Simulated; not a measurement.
Reactions of C$_{3}$H$_{9}$NSi (`CCC(=N)[SiH3]`).

Isolated molecules relaxed with PBE0-D4/def2-TZVP; ΔE leaves out vibrations. CBS: MP2 limit from def2 TZ/QZ plus the TZ coupled-cluster correction, frozen cores. This one scheme is used for every species, atoms too. Functionals use def2-TZVPP. Open shells (•) are unrestricted, without spin–orbit coupling. Spin–orbit coupling would lower the free atoms: a little for C, Si. Elements past krypton have def2 core potentials. Bonds to Br, I, Mg, Se are less sure, by a few kJ/mol each and by 10 to 20 or more in all where they break to atoms, as the def2 sets lack core-valence functions. Scalar relativity is left out up to krypton. One conformer a species, not always the lowest.

```json
{"reaction": "`CCC(=N)[SiH3]` + NH₃ → `CCC(=N)N` + SiH₄", "CCSD(T)/CBS(def2) (kcal/mol)": "?"}
{"reaction": "`CCC(=N)[SiH3]` + HI → `N=C([SiH3])CI` + CH₄", "CCSD(T)/CBS(def2) (kcal/mol)": "-2.3"}
{"reaction": "`CCC(=N)[SiH3]` + HCl → `N=C([SiH3])CCl` + CH₄", "CCSD(T)/CBS(def2) (kcal/mol)": "?"}
{"reaction": "`CCC(=N)[SiH3]` → 3 C• + 9 H• + N• + Si•", "CCSD(T)/CBS(def2) (kcal/mol)": "?"}
{"reaction": "`CCC(=N)[SiH3]` + `[CH3][Al]([Cl])[Br]` → `C[CH2][Al]([Cl])[Br]` + `CC(=N)[SiH3]`", "CCSD(T)/CBS(def2) (kcal/mol)": "2.9"}
{"reaction": "`CCC(=N)[SiH3]` + `[OH][Mg][F]` → `C[O][Mg][F]` + `CC(=N)[SiH3]`", "CCSD(T)/CBS(def2) (kcal/mol)": "13.4"}
{"reaction": "`CCC(=N)[SiH3]` → `CC([SiH3])C=N`", "CCSD(T)/CBS(def2) (kcal/mol)": "-1.6"}
{"reaction": "`CCC(=N)[SiH3]` + H₂Se → `N=C([SiH3])[SeH]` + `CC`", "CCSD(T)/CBS(def2) (kcal/mol)": "-1.1"}
{"reaction": "`CCC(=N)[SiH3]` + H₂S → `CCS` + `N=C[SiH3]`", "CCSD(T)/CBS(def2) (kcal/mol)": "7.4"}
{"reaction": "`CCC(=N)[SiH3]` + `CCO` → `CCOCC` + `N=C[SiH3]`", "CCSD(T)/CBS(def2) (kcal/mol)": "12.6"}
```

**Question.** Fill in the missing values. (Best estimate.)

**Answer.** The calculation gave: `CCC(=N)[SiH3]` + NH₃ → `CCC(=N)N` + SiH₄: -2.3 kcal/mol; `CCC(=N)[SiH3]` + HCl → `N=C([SiH3])CCl` + CH₄: +3.2 kcal/mol; `CCC(=N)[SiH3]` → 3 C• + 9 H• + N• + Si•: +1239.7 kcal/mol.

Largest T1 diagnostic: 0.012, for `N=C[SiH3]`.

Wall times of runs on species here (2 to 15 atoms): PBE0-D4/def2-TZVPP single point (23 runs), 0.2 to 8 s each; PBE0-D4/def2-TZVP relaxation (23 runs), 0.6 to 84 s each; CCSD(T)/def2-TZVPP single point (23 runs), 0.25 s to 7.9 min each; PBE0-D4/def2-TZVP vibrational analysis (18 runs), 1.5 s to 5.9 min each. They ran on 2 to 4 threads of various AMD EPYC, Arm Neoverse and Intel Xeon processors (where recorded). Some hosts were shared, and the program was a development build.
